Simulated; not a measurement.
Neutral copernicium, configuration [Rn] 5f14 6d10 7s2 (a chosen configuration; the ground configuration is not known).

Calculated with a radial shooting solver on a logarithmic mesh with Libxc functionals: scalar-relativistic Kohn-Sham, SCAN, spin-unpolarised, spherical densities, finite nucleus; meta-GGA in the generalised Kohn-Sham scheme; Fermi nuclear charge, rms radius 6.07 fm (estimated from 0.836 A^(1/3) + 0.57 fm).

Energy parts (hartree):
| part | energy |
|---|---|
| total | -46916.1460 |
| kinetic | 62087.6500 |
| electron-nucleus | -125041.2574 |
| Hartree | 16721.0336 |
| exchange-correlation | -683.5722 |

Orbitals (lengths in bohr, moments of r in powers of bohr):
[
 {"orbital": "1s", "occ.": "2", "eigenvalue (hartree)": "-7067.992", "<r^2>": "0.0001406"},
 {"orbital": "2s", "occ.": "2", "eigenvalue (hartree)": "-1440.361", "<r^2>": "0.002042"},
 {"orbital": "2p", "occ.": "6", "eigenvalue (hartree)": "-1082.030", "<r^2>": "0.002130"},
 {"orbital": "3s", "occ.": "2", "eigenvalue (hartree)": "-386.4850", "<r^2>": "0.01330"},
 {"orbital": "3p", "occ.": "6", "eigenvalue (hartree)": "-290.6979", "<r^2>": "0.01600"},
 {"orbital": "3d", "occ.": "10", "eigenvalue (hartree)": "-232.3513", "<r^2>": "0.01370"},
 {"orbital": "4s", "occ.": "2", "eigenvalue (hartree)": "-110.5193", "<r^2>": "0.05945"},
 {"orbital": "4p", "occ.": "6", "eigenvalue (hartree)": "-79.49302", "<r^2>": "0.07526"},
 {"orbital": "4d", "occ.": "10", "eigenvalue (hartree)": "-57.19834", "<r^2>": "0.08135"},
 {"orbital": "4f", "occ.": "14", "eigenvalue (hartree)": "-36.54514", "<r^2>": "0.07367"},
 {"orbital": "5s", "occ.": "2", "eigenvalue (hartree)": "-28.50681", "<r^2>": "0.2303"},
 {"orbital": "5p", "occ.": "6", "eigenvalue (hartree)": "-18.24113", "<r^2>": "0.3079"},
 {"orbital": "5d", "occ.": "10", "eigenvalue (hartree)": "-10.11167", "<r^2>": "0.3951"},
 {"orbital": "5f", "occ.": "14", "eigenvalue (hartree)": "-2.68678", "<r^2>": "0.5843"},
 {"orbital": "6s", "occ.": "2", "eigenvalue (hartree)": "-4.95757", "<r^2>": "0.9654"},
 {"orbital": "6p", "occ.": "6", "eigenvalue (hartree)": "-2.25289", "<r^2>": "1.532"},
 {"orbital": "6d", "occ.": "10", "eigenvalue (hartree)": "-0.30695", "<r^2>": "3.597"},
 {"orbital": "7s", "occ.": "2", "eigenvalue (hartree)": "-0.34975", "<r^2>": "6.916"}
]

The highest occupied level is 6d at -8.353 eV. Summed over all electrons, <r^2> = 78.05 bohr^2, which gives a Langevin (diamagnetic) susceptibility term of -61.8 x 10^-6 cm^3/mol. The electron density at the nucleus is 4.052e+07 e/bohr^3 (large components only). The density falls to 0.001 e/bohr^3 at r = 4.29 bohr.

Cost: the run behind this needed 0.23 s of wall time on one thread (processor not recorded).
